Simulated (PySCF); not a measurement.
Geometry:
| atom | x (Å) | y (Å) | z (Å) |
| --- | --- | --- | --- |
| Ag1 | 0.005 | -0.049 | 0.872 |
| C2 | 0.030 | -0.052 | 3.000 |
| O3 | 0.045 | -0.011 | 4.124 |
| Si4 | -0.016 | 0.015 | -1.552 |
| H5 | 1.309 | 0.401 | -2.149 |
| H6 | -1.006 | 0.999 | -2.111 |
| H7 | -0.367 | -1.303 | -2.184 |

Geometry: PBE0-D3(BJ)/def2-SVP; GIAO shifts from PySCF 2.14, gas phase, scalar relativity only through the core potential, averaged over equivalent atoms.

At PBE0/pcSseg-1 (def2-TZVP on Ag) (113 basis functions, 6.7 s wall time on 1 thread of an Arm Neoverse V1, shared host):
```tsv
atoms	δ (ppm)
C2	167.6
O3	380.5
Si4	-130.4
H5/H6/H7	2.99
```

References, each an isolated molecule treated in the same way: TMS for 13C (184.41 ppm), 29Si (351.99 ppm), 1H (31.27 ppm); 17O (334.56 ppm) against H2O.

Problem. What do these become at B3LYP/pcSseg-1 (def2-TZVP on Ag)?

Solution. 
```tsv
atoms	δ at B3LYP/pcSseg-1 (def2-TZVP on Ag)	change
C2	163.5	-4.1
O3	377.8	-2.7
Si4	-127.1	+3.3
H5/H6/H7	2.97	-0.02
```

Scale: TMS for 13C (σref 179.24) and 29Si (σref 337.86) and 1H (σref 31.38); 17O (σref 334.04) against H2O (reference shieldings calculated alike).

The largest change is at C2 (carbon bonded to Ag, O). Cost: 113 basis functions, 6.9 s wall time on 1 thread of an Arm Neoverse V1, shared host.

Ag is described by an effective core potential, so it has no shielding of its own here; spin–orbit effects on the atoms bonded to it, which can be large, are absent, and the values of these neighbours are rough. Unscaled 17O shifts of doubly bonded oxygen tend to come out too high, by tens of ppm or more. Experimental scales use liquid or dissolved standards, which lie at an offset from isolated H2O (liquid H2O: subtract about 36 ppm).
